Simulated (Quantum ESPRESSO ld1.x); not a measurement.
Species: Th3+. Configuration: [Rn] 5f1 (the NIST ground configuration). All-electron calculation, Dirac Kohn-Sham, revPBE, spin-unpolarised, spherical densities, point nucleus; open shells fill j = l - 1/2 first. Program: ld1.x of Quantum ESPRESSO 7.5.

Unscreened Slater integrals over Kohn-Sham orbitals (cm^-1). Large and small components are both included. Empty in this configuration: 5f7/2.

\begin{tabular}{lr}
integral & value \\ \hline
F0(5f7/2,5f7/2) & 124800 \\
F2(5f7/2,5f7/2) & 61054 \\
F4(5f7/2,5f7/2) & 39279 \\
F6(5f7/2,5f7/2) & 28598 \\
F0(5f7/2,5f5/2) & 126220 \\
F2(5f7/2,5f5/2) & 61767 \\
F4(5f7/2,5f5/2) & 39749 \\
G2(5f7/2,5f5/2) & 61716 \\
G4(5f7/2,5f5/2) & 39723 \\
G6(5f7/2,5f5/2) & 28928 \\
F0(5f7/2,6p3/2) & 109980 \\
F2(5f7/2,6p3/2) & 52224 \\
G2(5f7/2,6p3/2) & 39349 \\
G4(5f7/2,6p3/2) & 28362 \\
F0(5f7/2,6p1/2) & 118120 \\
G4(5f7/2,6p1/2) & 33680 \\
F0(5f7/2,6s1/2) & 125500 \\
G3(5f7/2,6s1/2) & 43911 \\
F0(5f5/2,5f5/2) & 127700 \\
F2(5f5/2,5f5/2) & 62539 \\
F4(5f5/2,5f5/2) & 40267 \\
F0(5f5/2,6p3/2) & 110850 \\
F2(5f5/2,6p3/2) & 52130 \\
G2(5f5/2,6p3/2) & 38558 \\
G4(5f5/2,6p3/2) & 27903 \\
F0(5f5/2,6p1/2) & 119210 \\
G2(5f5/2,6p1/2) & 47051 \\
F0(5f5/2,6s1/2) & 126820 \\
G3(5f5/2,6s1/2) & 43878 \\
F0(6p3/2,6p3/2) & 102260 \\
F2(6p3/2,6p3/2) & 56286 \\
F0(6p3/2,6p1/2) & 107660 \\
G2(6p3/2,6p1/2) & 56408 \\
F0(6p3/2,6s1/2) & 112150 \\
G1(6p3/2,6s1/2) & 67450 \\
F0(6p1/2,6p1/2) & 114500 \\
F0(6p1/2,6s1/2) & 120340 \\
G1(6p1/2,6s1/2) & 82619 \\
F0(6s1/2,6s1/2) & 127500 \\
\end{tabular}

The run behind this took 2.3 s of wall time on one thread (processor not recorded).
